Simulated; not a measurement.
`[O]1[AlH][SiH2]1` + `F/C(Br)=C(/F)I` → `[Br][Al]1[O][SiH2]1` + `F/C=C(/F)I`  (formal exchange of groups at the Al–H bond)

Calculated with an electronic-structure code (gas phase, PBE0-D4/def2-TZVP geometries, no zero-point term in ΔE). CCSD(T)/CBS adds triple-zeta CCSD(T) − MP2 to the extrapolated MP2 energy (def2 sets, frozen cores). Double bonds are as drawn, so ΔE can hold a change between cis and trans. Functionals use def2-TZVPP. def2 core potentials past Kr. For Br, I outer-core shells are correlated without core-valence functions, which leaves a few kJ/mol of doubt a bond. Scalar relativity is left out up to krypton.

CCSD(T)/CBS gives -2.38 eV.

(1) Another level gave -2.40 eV. Which?
A. PBE-QIDH/def2-TZVPP
B. BLYP/def2-TZVPP
C. LC-ωPBE/def2-TZVPP
D. B97M-V/def2-TZVPP

Largest T1 diagnostic among the species: 0.016.

Answers

(1) A. PBE-QIDH -2.40, BLYP -2.27, B97M-V -2.22, LC-ωPBE -2.34 eV.

From r2SCAN to r2SCAN0 (25 % exact exchange), in def2-TZVPP and without D4, ΔE moves by −0.08 eV. The D4 term adds +0.05 eV with B3LYP and +0.02 eV with PBE0; it sums over pairs of atoms, weighted by their polarisabilities, and B3LYP, whose exchange is more repulsive, gets the larger term.

B3LYP here is the variant with VWN-RPA as its local correlation; programs differ in this.

CCSD(T)/CBS has its own doubt, a few kJ/mol and more with outer-core shells, so smaller differences from it don't rank the levels.

Wall times of runs on species here (6 atoms): LC-wPBE/def2-TZVPP single point (3 runs), 1.8 to 3.2 s each on 2 threads; PBE0-D4/def2-TZVP vibrational analysis (4 runs), 44 s to 1.9 min each on 2 to 4 threads. They ran on various Arm Neoverse and Intel Xeon processors (where recorded). Some hosts were shared with other jobs. The program was a development build.
